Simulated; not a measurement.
Two isomers of C2H9BSi2: A = `C=CB[SiH2][SiH3]`, B = `CB1[SiH2]C[SiH2]1`.

Gas-phase electronic energies from the program, PBE0-D4/def2-TZVP geometries. CCSD(T)/CBS is the MP2 limit (def2-TZVPP, def2-QZVPP) plus CCSD(T) − MP2 in def2-TZVPP, frozen cores. DFT in def2-TZVPP. B3LYP here is the variant with VWN-RPA as its local correlation; programs differ in this. One conformer a species, not always the lowest.

Task: Which isomer does CCSD(T)/CBS put lower? Give the gap. (An estimate is asked.)

Result: the program gave: B, by 50.5 kJ/mol.

Task: Give E(B) − E(A) in kJ/mol with ωB97M-V, PBE-D4, HF/def2-TZVPP, B3LYP-D4, r2SCAN-D4, B3LYP, MP2/def2-TZVPP. (Best estimate.)

Result: The calculation gave: ωB97M-V -59.3, PBE-D4 -58.0, HF/def2-TZVPP -14.9, B3LYP-D4 -36.4, r2SCAN-D4 -58.6, B3LYP -30.9, MP2/def2-TZVPP -58.1. None reverses the order clearly.

Largest T1 diagnostic: 0.013.

From PBE to PBE0 (25 % exact exchange), in def2-TZVPP and without D4, E(B) − E(A) moves by −8.1 kJ/mol. The D4 term adds −5.5 kJ/mol with B3LYP and −2.7 kJ/mol with PBE0; it sums over pairs of atoms, weighted by their polarisabilities, and B3LYP, whose exchange is more repulsive, gets the larger term.

Wall-clock times of runs on species here (14 atoms): PBE-D4/def2-TZVPP single point (2 runs), 3.7 to 5 s each; r2SCAN-D4/def2-TZVPP single point (2 runs), 7 to 9 s each; MP2/def2-QZVPP single point (2 runs), 47 to 57 s each; CCSD(T)/def2-TZVPP single point (2 runs), 16 min each. They ran on 4 threads of Arm Neoverse V1. The hosts were shared, and the program was a development build.
